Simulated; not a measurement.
Gas-phase electronic energies from the program, PBE0-D4/def2-TZVP geometries. CBS: MP2 limit from def2 TZ/QZ plus the TZ coupled-cluster correction, frozen cores. This one scheme is used for every species. DFT in def2-TZVPP. For Ge outer-core shells are correlated without core-valence functions, which leaves a few kJ/mol of doubt a bond. Scalar relativity is left out up to krypton. Each species was taken in one conformer, which may not be the lowest.

`C[O][GeH]([CH3])[SH]` + `[SiH3]BCl` → `C[O][GeH2][SH]` + `CB([SiH3])Cl`  (redistribution)

| level | ΔE (kcal/mol) |
| --- | --- |
| r2SCAN | -4.7 |
| CCSD(T)/def2-TZVPP | -2.5 |
| MP2/def2-QZVPP | -2.6 |
| MP2/CBS(def2) | -2.7 |

**Question.** What does CCSD(T)/CBS give? (Estimate.)

**Answer.** The program gave: -2.9 kcal/mol. The listed levels differ from it by -1.8, 0.4, 0.3, 0.2 kcal/mol.

Largest T1 diagnostic among the species: 0.014.

In def2-TZVPP, CCSD(T) changes the Hartree–Fock value by +0.9 kcal/mol (the triples alone add +0.0 kcal/mol) and MP2 changes it by +1.0 kcal/mol.

CCSD(T)/CBS has its own doubt, a few kJ/mol and more with outer-core shells, so smaller differences from it don't rank the levels.

Wall-clock times of runs on species here (7 to 13 atoms): PBE0-D4/def2-TZVPP single point (4 runs), 2.1 to 6.5 s each on 2 threads, plus one NVIDIA H100 GPU for one of the runs; PBE0-D4/def2-TZVP vibrational analysis (2 runs), 48 s to 7.9 min each on 2 threads. The processor was AMD EPYC 7R13 (where recorded). Some hosts and some GPUs were shared, and the program was a development build.
